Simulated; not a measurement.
Reactions of C₂H₅ClSSi (`C=C(Cl)[SiH2]S`).

Gas-phase electronic energies from the program, PBE0-D4/def2-TZVP geometries. CCSD(T)/CBS is the MP2 limit (def2-TZVPP, def2-QZVPP) plus CCSD(T) − MP2 in def2-TZVPP, frozen cores. This one scheme is used for every species. Functionals use def2-TZVPP. def2 core potentials past Kr. For Br, I outer-core shells are correlated without core-valence functions, which leaves a few kJ/mol of doubt a bond. Scalar relativity is left out up to krypton. One conformer a species, not always the lowest.

```
                                                             reaction  CCSD(T)/CBS(def2) (kcal/mol)
`C=C(Cl)[SiH2]S` + `O[SiH2][SiH3]` → `[SiH3][SiH2]O[SiH2]S` + `C=CCl`                         -27.0
                     `C=C(Cl)[SiH2]S` + HBr → `C=C(Cl)Br` + `[SiH3]S`                          17.5
              `C=C(Cl)[SiH2]S` + silanol → `[SiH3]O[SiH2]S` + `C=CCl`                         -26.6
                       `C=C(Cl)[SiH2]S` + HI → `[SiH3]S` + `C=C(Cl)I`                          14.6
                      `C=C(Cl)[SiH2]S` + H–F → `C=C(F)Cl` + `[SiH3]S`                             ?
       `C=C(Cl)[SiH2]S` + `[OH][AlH2]` → `[AlH2][O][SiH2]S` + `C=CCl`                         -27.5
      `C=C(Cl)[SiH2]S` + `CCO[SiH3]` → `[SiH3]O[SiH2]S` + `C=C(Cl)CC`                             ?
```

Q: Fill in the missing values. (Best estimate.)

A: Computed: `C=C(Cl)[SiH2]S` + H–F → `C=C(F)Cl` + `[SiH3]S`: +22.2 kcal/mol; `C=C(Cl)[SiH2]S` + `CCO[SiH3]` → `[SiH3]O[SiH2]S` + `C=C(Cl)CC`: -41.6 kcal/mol.

Largest T1 diagnostic: 0.012, for `[SiH3][SiH2]O[SiH2]S`.

Wall times of runs on species here (2 to 13 atoms): PBE0-D4/def2-TZVPP single point (17 runs), 0.15 to 6 s each; PBE0-D4/def2-TZVP relaxation (17 runs), 0.76 to 78 s each; MP2/def2-QZVPP single point (12 runs), 4.3 to 39 s each; PBE0-D4/def2-TZVP vibrational analysis (16 runs), 1.2 s to 3.1 min each. They ran on 2 to 4 threads of various AMD EPYC, Arm Neoverse and Intel Xeon processors (where recorded). Some hosts were shared, so the times are rough. The program was a development build.
